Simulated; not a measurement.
Values are calculated unless marked as measured or tabulated.
Species: Lv0.75+. Configuration: [Rn] 5f14 6d9.25 7s2 7p4 (fractional occupations, a model configuration).

Code: a radial shooting solver on a logarithmic mesh with Libxc functionals. Model: Dirac Kohn-Sham, PBE, spin-unpolarised, spherical densities, finite nucleus; open shells are shared between the two j in proportion to 2j + 1; Fermi nuclear charge, rms radius 6.12 fm (estimated from 0.836 A^(1/3) + 0.57 fm).

Energy parts (Ry):
total: -104476.8617
kinetic: 155821.5679
electron-nucleus: -295394.4786
Hartree: 36609.1208
exchange-correlation: -1513.0718

Orbitals (lengths in bohr, moments of r in powers of bohr; r(90%) holds 90 % of the orbital's charge):
orbital     occ.  eigenvalue (Ry)       <r>  r(90%)  small-component weight
1s1/2          2        -15507.48  0.009155  0.0176                2.26e-01
2s1/2          2        -3208.899   0.03748  0.0610                5.63e-02
2p1/2          2        -3140.752   0.02864  0.0509                5.73e-02
2p3/2          4        -2161.866   0.04281  0.0699                4.19e-02
3s1/2          2        -868.0352    0.1000   0.149                1.98e-02
3p1/2          2        -831.8167   0.09192   0.141                2.00e-02
3p3/2          4        -593.6387    0.1172   0.176                1.54e-02
3d3/2          4        -534.1486   0.09964   0.155                1.53e-02
3d5/2          6        -495.4533    0.1063   0.164                1.44e-02
4s1/2          2        -253.3892    0.2148   0.309                7.80e-03
4p1/2          2        -234.9727    0.2096   0.305                7.76e-03
4p3/2          4        -166.2999    0.2552   0.368                5.99e-03
4d3/2          4        -137.1157    0.2462   0.363                5.75e-03
4d5/2          6        -126.4954    0.2579   0.379                5.41e-03
4f5/2          6        -88.31008    0.2368   0.360                5.05e-03
4f7/2          8        -85.14879    0.2423   0.367                4.90e-03
5s1/2          2        -69.00451    0.4225   0.595                3.02e-03
5p1/2          2        -60.51226    0.4271   0.606                2.92e-03
5p3/2          4        -40.34015    0.5146   0.728                2.19e-03
5d3/2          4        -27.83173    0.5396   0.776                1.95e-03
5d5/2          6        -25.05425    0.5646   0.811                1.81e-03
5f5/2          6        -10.12007    0.6343   0.946                1.38e-03
5f7/2          8         -9.49284    0.6490   0.969                1.33e-03
6s1/2          2        -14.52810    0.8440    1.18                9.59e-04
6p1/2          2        -11.27872    0.8894    1.26                8.66e-04
6p3/2          4         -6.64921     1.104    1.56                5.78e-04
6d3/2        3.7         -2.76433     1.343    1.96                3.87e-04
6d5/2       5.55         -2.34190     1.430    2.09                3.42e-04
7s1/2          2         -2.08044     1.925    2.75                1.95e-04
7p1/2    1.33333         -1.26703     2.235    3.25                1.41e-04
7p3/2    2.66667         -0.70527     3.012    4.42                7.38e-05

The highest occupied level is 7p3/2 at -9.596 eV. The electron density at the nucleus is 5.052e+07 e/bohr^3. Summed over all electrons, <r^2> = 87.03 bohr^2, which gives a Langevin (diamagnetic) susceptibility term of -68.9 x 10^-6 cm^3/mol. The density falls to 0.001 e/bohr^3 at r = 4.66 bohr.

The calculation behind this took 0.17 s of wall time on one thread (processor not recorded).
